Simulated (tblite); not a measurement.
A geometry optimisation, step by step.

Compound: C6H13FOSi2.
Atom-mapped SMILES: `[CH3:1][O:2][CH2:3][C@@H:4]1[SiH2:5][CH:6]=[CH:7][SiH2:8][C@H:9]1[F:10]` (hydrogens: H11, H12, H13 on C1; H14, H15 on C3; H16 on C4; H17, H18 on Si5; H19 on C6; H20 on C7; H21, H22 on Si8; H23 on C9)

Computed with GFN2-xTB (tblite), gas phase: L-BFGS steps from a force-field or distance-geometry start until the largest atomic force falls under 0.01 eV/Å. 6 of its 107 geometries are shown.

Step 0: E = -861.5449 eV, largest atomic force 2.364 eV/Å
```
atom  x, y, z in Å  |  force x, y, z in eV/Å
C1     -3.580    0.451   -0.091   -1.800   0.479   0.918
O2     -2.261    0.418    0.257    1.028   0.576   0.025
C3     -1.489   -0.550   -0.383   -0.307  -1.092  -0.088
C4     -0.100   -0.391    0.153    0.334   0.210   0.445
Si5     0.475    1.353   -0.220   -2.047   1.182  -0.057
C6      2.240    1.589    0.147    1.043   0.823   0.009
C7      3.016    0.574    0.490    1.106   0.653   0.054
Si8     2.432   -1.159    0.638    0.426  -1.121   1.154
C9      0.911   -1.310   -0.448    0.744   0.149  -0.528
F10     0.492   -2.621   -0.539   -0.257  -0.298  -0.160
H11    -3.761    0.663   -1.166    0.042  -0.282   0.489
H12    -4.068   -0.489    0.264   -0.034   0.293  -0.667
H13    -4.042    1.274    0.544    0.461  -0.700  -0.867
H14    -1.539   -0.500   -1.492    0.067   0.299   0.292
H15    -1.820   -1.569   -0.115   -0.396  -0.018  -0.053
H16    -0.137   -0.535    1.262   -0.182  -0.033  -0.794
H17    -0.304    2.229    0.686    0.181  -0.008  -0.194
H18     0.170    1.695   -1.625    0.099  -0.079   0.083
H19     2.657    2.604    0.091   -0.156  -0.419   0.017
H20     4.058    0.785    0.710    0.063  -0.101   0.054
H21     3.455   -2.134    0.279    0.086  -0.054  -0.071
H22     1.954   -1.363    2.031    0.197  -0.086  -0.188
H23     1.236   -0.989   -1.464   -0.697  -0.372   0.129
```

Step 21: E = -862.0347 eV, largest atomic force 0.165 eV/Å
```
atom  x, y, z in Å  |  force x, y, z in eV/Å
C1     -3.632    0.455   -0.117   -0.020  -0.028   0.010
O2     -2.265    0.483    0.187    0.081   0.046  -0.057
C3     -1.505   -0.559   -0.389    0.020  -0.033   0.009
C4     -0.098   -0.366    0.163   -0.022  -0.050  -0.011
Si5     0.387    1.456   -0.154    0.087  -0.102   0.096
C6      2.245    1.594    0.172    0.051  -0.022   0.029
C7      3.066    0.588    0.485    0.031   0.028   0.021
Si8     2.540   -1.216    0.662   -0.016   0.106  -0.089
C9      0.941   -1.326   -0.399   -0.053   0.050  -0.011
F10     0.462   -2.643   -0.372   -0.043   0.076   0.051
H11    -3.821    0.607   -1.185    0.049  -0.019  -0.052
H12    -4.075   -0.499    0.188   -0.073  -0.067  -0.007
H13    -4.099    1.262    0.447    0.038   0.010  -0.003
H14    -1.525   -0.489   -1.489    0.033  -0.002   0.059
H15    -1.911   -1.542   -0.104   -0.053   0.037  -0.022
H16    -0.183   -0.559    1.238    0.036   0.118  -0.031
H17    -0.309    2.412    0.702   -0.038  -0.021   0.082
H18     0.149    1.802   -1.562   -0.017  -0.039  -0.057
H19     2.652    2.601    0.099    0.004  -0.124   0.011
H20     4.117    0.799    0.665   -0.073   0.027  -0.014
H21     3.571   -2.148    0.199   -0.005   0.021  -0.095
H22     2.173   -1.565    2.038    0.004   0.018   0.052
H23     1.115   -1.124   -1.463   -0.022  -0.029   0.029
```

Step 42: E = -862.0868 eV, largest atomic force 0.081 eV/Å
```
atom  x, y, z in Å  |  force x, y, z in eV/Å
C1     -3.647    0.445   -0.239    0.003   0.000  -0.005
O2     -2.287    0.556    0.089   -0.005   0.009   0.009
C3     -1.501   -0.522   -0.364   -0.016  -0.002   0.017
C4     -0.119   -0.334    0.245   -0.021  -0.034   0.006
Si5     0.404    1.471   -0.071   -0.067  -0.046  -0.004
C6      2.264    1.609    0.209    0.000  -0.003   0.022
C7      3.095    0.598    0.467    0.011  -0.017   0.010
Si8     2.590   -1.209    0.564   -0.023  -0.048   0.000
C9      0.875   -1.347   -0.286   -0.001   0.005   0.004
F10     0.384   -2.642   -0.059    0.012   0.019  -0.015
H11    -3.809    0.507   -1.322    0.018   0.014   0.004
H12    -4.060   -0.506    0.120   -0.006   0.009   0.005
H13    -4.156    1.269    0.259    0.001   0.012  -0.045
H14    -1.437   -0.515   -1.465   -0.033  -0.023   0.022
H15    -1.953   -1.477   -0.054    0.016  -0.012  -0.025
H16    -0.229   -0.498    1.321    0.045   0.024   0.017
H17    -0.287    2.374    0.848    0.003   0.024   0.012
H18     0.131    1.823   -1.472   -0.010   0.014  -0.021
H19     2.670    2.613    0.166    0.007   0.034   0.015
H20     4.144    0.810    0.641    0.032   0.019  -0.024
H21     3.535   -2.065   -0.160    0.026  -0.007  -0.010
H22     2.452   -1.662    1.953   -0.002   0.010  -0.017
H23     0.939   -1.271   -1.379    0.013  -0.002   0.023
```

Step 64: E = -862.1045 eV, largest atomic force 0.070 eV/Å
```
atom  x, y, z in Å  |  force x, y, z in eV/Å
C1     -3.619    0.485   -0.337    0.033   0.016  -0.001
O2     -2.301    0.534    0.144    0.000   0.045  -0.016
C3     -1.516   -0.567   -0.253   -0.068   0.017  -0.002
C4     -0.121   -0.356    0.317   -0.056   0.010  -0.016
Si5     0.364    1.459   -0.009    0.035   0.019   0.011
C6      2.232    1.618    0.255   -0.003  -0.003  -0.020
C7      3.091    0.610    0.418   -0.010   0.005  -0.001
Si8     2.619   -1.208    0.484    0.044  -0.023  -0.005
C9      0.861   -1.352   -0.265   -0.022  -0.010   0.004
F10     0.388   -2.650   -0.023    0.030  -0.046   0.004
H11    -3.642    0.447   -1.435    0.008   0.010   0.033
H12    -4.151   -0.392    0.053    0.022   0.037  -0.009
H13    -4.111    1.395    0.005    0.007  -0.036  -0.008
H14    -1.474   -0.612   -1.354    0.032  -0.020  -0.002
H15    -1.966   -1.506    0.101   -0.001  -0.028   0.020
H16    -0.180   -0.523    1.396    0.014   0.001  -0.007
H17    -0.319    2.365    0.914   -0.004  -0.008   0.006
H18     0.079    1.814   -1.409   -0.004  -0.017   0.025
H19     2.625    2.630    0.256   -0.043  -0.006  -0.023
H20     4.146    0.832    0.546   -0.017   0.022   0.019
H21     3.545   -2.027   -0.304   -0.002  -0.002  -0.025
H22     2.576   -1.695    1.866   -0.018  -0.006   0.028
H23     0.869   -1.274   -1.359    0.019   0.024  -0.015
```

Step 85: E = -862.1234 eV, largest atomic force 0.039 eV/Å
```
atom  x, y, z in Å  |  force x, y, z in eV/Å
C1     -3.504    0.601   -0.470   -0.003  -0.003  -0.006
O2     -2.231    0.560    0.118    0.003  -0.009  -0.023
C3     -1.543   -0.650   -0.106    0.018  -0.023   0.001
C4     -0.128   -0.437    0.408    0.025  -0.005   0.000
Si5     0.266    1.399    0.073    0.000  -0.001   0.002
C6      2.136    1.617    0.253    0.012   0.003   0.008
C7      3.042    0.648    0.392   -0.002  -0.014   0.004
Si8     2.651   -1.190    0.419   -0.025  -0.018  -0.007
C9      0.866   -1.365   -0.259    0.003  -0.013   0.001
F10     0.454   -2.694   -0.078    0.005  -0.004  -0.010
H11    -3.443    0.457   -1.556   -0.002   0.016  -0.008
H12    -4.154   -0.179   -0.053   -0.008   0.015   0.010
H13    -3.925    1.581   -0.256    0.013  -0.006   0.012
H14    -1.515   -0.870   -1.185   -0.017   0.017  -0.022
H15    -2.057   -1.485    0.389   -0.007  -0.009   0.019
H16    -0.117   -0.632    1.483    0.009   0.011  -0.001
H17    -0.375    2.281    1.047   -0.010  -0.004  -0.007
H18    -0.083    1.735   -1.314    0.004   0.022   0.013
H19     2.485    2.644    0.245   -0.008   0.022   0.000
H20     4.088    0.917    0.500   -0.007   0.009  -0.001
H21     3.553   -1.936   -0.466    0.017  -0.001  -0.004
H22     2.689   -1.758    1.772    0.000   0.025   0.006
H23     0.838   -1.217   -1.347   -0.021  -0.030   0.014
```

Step 106: E = -862.1264 eV, largest atomic force 0.010 eV/Å
```
atom  x, y, z in Å  |  force x, y, z in eV/Å
C1     -3.490    0.620   -0.474    0.002   0.005   0.004
O2     -2.214    0.555    0.105    0.007  -0.005   0.003
C3     -1.542   -0.667   -0.109   -0.004   0.001  -0.001
C4     -0.123   -0.453    0.395   -0.008  -0.001   0.002
Si5     0.253    1.390    0.073    0.006  -0.003   0.002
C6      2.122    1.621    0.256    0.003  -0.002   0.009
C7      3.033    0.655    0.384    0.002  -0.001   0.003
Si8     2.653   -1.186    0.411    0.000   0.002   0.005
C9      0.870   -1.385   -0.267   -0.003   0.003   0.001
F10     0.466   -2.713   -0.061    0.005  -0.004  -0.004
H11    -3.440    0.485   -1.562   -0.004  -0.003   0.003
H12    -4.152   -0.147   -0.054    0.000  -0.001  -0.007
H13    -3.889    1.606   -0.247    0.001   0.008  -0.001
H14    -1.529   -0.902   -1.185    0.004   0.007   0.005
H15    -2.062   -1.487    0.407    0.006   0.001  -0.006
H16    -0.105   -0.644    1.471   -0.007   0.002   0.001
H17    -0.394    2.253    1.060    0.002  -0.002  -0.003
H18    -0.091    1.760   -1.306   -0.005  -0.005   0.001
H19     2.463    2.652    0.258   -0.004   0.000  -0.005
H20     4.078    0.928    0.494   -0.003   0.006  -0.006
H21     3.571   -1.931   -0.459    0.000   0.002   0.003
H22     2.687   -1.727    1.774    0.003   0.000  -0.005
H23     0.831   -1.258   -1.356   -0.003  -0.009  -0.002
```

Problem. Summarise the path.

Solution. The energy falls by 56.10 kJ/mol from step 0 to step 106; nine tenths of that is first reached at step 29. It falls at every step. The largest force goes from 2.364 to 0.010 eV/Å. Among the bonds Si5–C6 changes most, from 1.818 to 1.892 Å; the atoms move by 0.461 Å rms after alignment.

Problem. Follow the three bonds and two angles with the largest change from start to end.

Solution. 
```
step  E above end (kJ/mol)  largest force (eV/Å)  Si5–C6 (Å)  C1–H13 (Å)  C7–Si8 (Å)  C4–C9–Si8 (°)  Si5–C4–C9 (°)
   0                 56.10                 2.364       1.818       1.138       1.835          105.5          106.6
   5                 16.70                 0.224       1.892       1.089       1.884          106.2          109.7
   9                 13.52                 0.249       1.891       1.090       1.884          106.8          109.9
  14                 11.24                 0.117       1.888       1.089       1.880          107.7          110.6
  18                  9.79                 0.141       1.891       1.090       1.882          108.6          111.0
  23                  7.72                 0.231       1.886       1.089       1.885          110.0          112.0
  28                  5.61                 0.116       1.890       1.088       1.881          111.7          112.6
  32                  4.77                 0.155       1.886       1.089       1.880          112.3          113.6
  37                  4.15                 0.079       1.893       1.088       1.882          112.6          113.3
  41                  3.89                 0.071       1.887       1.089       1.880          112.5          113.2
  46                  3.52                 0.066       1.892       1.088       1.882          113.1          113.2
  51                  3.18                 0.073       1.889       1.088       1.879          113.1          112.9
  55                  2.76                 0.080       1.890       1.089       1.881          113.4          113.2
  60                  2.39                 0.043       1.890       1.088       1.879          113.6          113.4
  65                  2.02                 0.062       1.893       1.089       1.880          113.2          113.2
  69                  1.69                 0.073       1.892       1.088       1.881          113.1          112.6
  74                  1.15                 0.071       1.891       1.089       1.882          112.8          112.6
  78                  0.78                 0.101       1.890       1.089       1.880          113.7          112.4
  83                  0.37                 0.050       1.891       1.088       1.880          113.4          112.2
  88                  0.21                 0.029       1.893       1.088       1.880          113.4          112.2
  92                  0.13                 0.032       1.891       1.088       1.881          113.2          112.4
  97                  0.05                 0.027       1.892       1.088       1.880          113.0          112.7
 101                  0.02                 0.016       1.891       1.088       1.880          113.1          112.8
 106                  0.00                 0.010       1.892       1.088       1.880          113.0          113.0
```

The cost below is that of the whole relaxation. Hardware: an Arm Neoverse V1 with one thread, shared host with 32 logical CPUs at a one-minute load of 25. Cost: 1.2 s.
